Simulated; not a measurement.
Reactions of CH₅FNNbO₂, SMILES `C[O][Nb](=[NH])([OH])[F]`.

Program: an electronic-structure code. Geometries: PBE0-D4/def2-TZVP. ΔE: electronic, gas phase. CCSD(T)/CBS is the MP2 limit (def2-TZVPP, def2-QZVPP) plus CCSD(T) − MP2 in def2-TZVPP, frozen cores. This one scheme is used for every species. Functionals use def2-TZVPP. Triplets are unrestricted, without spin–orbit coupling. def2 core potentials past Kr. For Nb, Zr outer-core shells are correlated without core-valence functions, which leaves a few kJ/mol of doubt a bond. Each species was taken in one conformer, which may not be the lowest.

| reaction | PBE-D4 (kJ/mol) | CCSD(T)/CBS(def2) (kJ/mol) |
| --- | --- | --- |
| `C[O][Nb](=[NH])([OH])[F]` + H₂O → `[NH]=[Nb]([OH])([OH])[F]` + CH₃OH | 12 | 15 |
| `C[O][Nb](=[NH])([OH])[F]` + `CNC` → `C[N](C)[Nb](=[NH])([OH])[F]` + CH₃OH | 44 | 37 |
| `C[O][Nb](=[NH])([OH])[F]` + `C=COCO` → `C=COCOC` + `[NH]=[Nb]([OH])([OH])[F]` | -5 | -6 |
| `C[O][Nb](=[NH])([OH])[F]` + NH₃ → `[NH]=[Nb]([NH2])([OH])[F]` + CH₃OH | 60 | 59 |
| `C[O][Nb](=[NH])([OH])[F]` → `[CH2]` (triplet) + `[NH]=[Nb]([OH])([OH])[F]` | 399 | 390 |
| `C[O][Nb](=[NH])([OH])[F]` + `C#[C][Zr]([OH])([OH])[F]` → `C#[C][Zr]([OH])([F])[O]C` + `[NH]=[Nb]([OH])([OH])[F]` | -2 | 0 |

Largest T1 diagnostic: 0.021, for `[NH]=[Nb]([OH])([OH])[F]`.

Wall-clock times of runs on species here: PBE0-D4/def2-TZVP vibrational analysis (9 runs), 0.8 s to 2.8 min each. They ran on 2 to 4 threads of AMD EPYC 7R13 or Arm Neoverse V1 (where recorded), plus one NVIDIA H100 GPU for one of the runs. Some shared hosts and GPUs; development build.
